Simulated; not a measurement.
Consider the formal exchange of groups at a V–F bond: `[NH2][V](=[O])([F])[Cl]` + `Cl[C@H]1O[C@@H]1Cl` → `[NH2][V](=[O])([Cl])[Cl]` + `F[C@H]1O[C@@H]1Cl`.

Gas-phase electronic energies from the program, PBE0-D4/def2-TZVP geometries. CCSD(T)/CBS is the MP2 limit (def2-TZVPP, def2-QZVPP) plus CCSD(T) − MP2 in def2-TZVPP, frozen cores. DFT in def2-TZVPP. HSE06 is defined as in plane-wave codes. For V outer-core shells are correlated without core-valence functions, which leaves a few kJ/mol of doubt a bond. Scalar relativity is left out up to krypton. One conformer a species, not always the lowest.

| level | ΔE (kJ/mol) |
| --- | --- |
| LDA (SPW92) | 1.9 |
| r2SCAN-D4 | 3.6 |
| r2SCANh-D4 | 1.5 |
| CAM-B3LYP-D4 | 4.4 |
| PBE | 7.5 |
| PBE0 | 1.2 |
| HSE06 | 0.8 |
| HF/CBS(def2) | -4.1 |

Problem. What does CCSD(T)/CBS give? (Best estimate.)

Solution. The calculation gave: -0.4 kJ/mol. The listed levels differ from it by 2.3, 4.0, 1.9, 4.8, 7.9, 1.6, 1.2, -3.7 kJ/mol.

Largest T1 diagnostic among the species: 0.032, so the coupled-cluster value is less sure than usual.

From r2SCAN to r2SCAN0 (25 % exact exchange), in def2-TZVPP and without D4, ΔE moves by −4.7 kJ/mol. At CCSD(T), def2-SVP lies −6.7 kJ/mol from the extrapolated value and def2-TZVPP −1.8 kJ/mol.

CCSD(T)/CBS has its own doubt, a few kJ/mol and more with outer-core shells, so smaller differences from it don't rank the levels.

Wall-clock times of runs on species here (7 atoms): PBE0-D4/def2-TZVPP single point (4 runs), 2.2 to 11 s each; B3LYP-D4/def2-TZVPP single point (4 runs), 3.2 to 14 s each; MP2/def2-QZVPP single point (4 runs), 15 to 64 s each; PBE0-D4/def2-TZVP vibrational analysis (4 runs), 82 s to 4.2 min each. They ran on 2 to 4 threads of various AMD EPYC, Arm Neoverse and Intel Xeon processors (where recorded). Some hosts were shared, and the program was a development build.
